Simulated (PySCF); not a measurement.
`C[AsH][AlH][F]`, CH₅AlAsF

Geometry:
```csv
atom,x (Å),y (Å),z (Å)
C1,-1.337,-0.240,0.120
As2,-0.322,0.382,-1.349
Al3,1.818,0.048,-0.246
F4,3.383,0.394,-0.178
H5,-2.206,-1.070,-0.428
H6,-2.177,0.539,0.416
H7,-0.837,-0.633,1.094
H8,-0.174,1.839,-0.779
H9,2.104,-1.421,0.880
```

Computed, not measured: GIAO B97-2/pcSseg-1 magnetisability, rotational g tensor and spin-rotation constants, non-relativistic, gas phase (PySCF). Geometry: GFN2-xTB, normal-mode sample at 1000 K.

The calculation is non-relativistic, which matters for the atoms heavier than Zn.

Task: Give the nuclear spin-rotation constants along the inertial axes (H = +C I·J) beside the isotropic shieldings.

Result: Rotational constants 9.1024, 1.5063, 1.3303 GHz. A star marks the isotopologue with that one atom substituted, in its own axes.
| atom | isotope | Caa (kHz) | Cbb (kHz) | Ccc (kHz) | mean (kHz) | σ (ppm) |
| --- | --- | --- | --- | --- | --- | --- |
| As2 | 75As | 11.702 | 1.192 | 1.591 | 4.829 | 1834.6 |
| Al3 | 27Al | 4.754 | 1.123 | 0.918 | 2.265 | 378.5 |
| F4 | 19F | 12.159 | 2.166 | 1.334 | 5.220 | 253.0 |
| H5 | 1H | -0.235 | -0.110 | -0.046 | -0.131 | 26.0 |
| H6 | 1H | -0.363 | -0.137 | -0.040 | -0.180 | 27.8 |
| H7 | 1H | -0.426 | -0.028 | -0.124 | -0.193 | 27.5 |
| H8 | 1H | -0.765 | -0.166 | 0.018 | -0.305 | 28.5 |
| H9 | 1H | -0.378 | 0.001 | -0.041 | -0.139 | 24.1 |
| C1 | 13C* | 1.355 | 0.211 | 0.159 | 0.575 | 170.4 |

For the geometry as given, no vibrational averaging.

Cost: the PySCF run behind this (9 atoms in its input) took 19 s (wall time) on one thread of Arm Neoverse N1, with a peak memory of 0.67 GiB. The host was shared, so the time is rough.
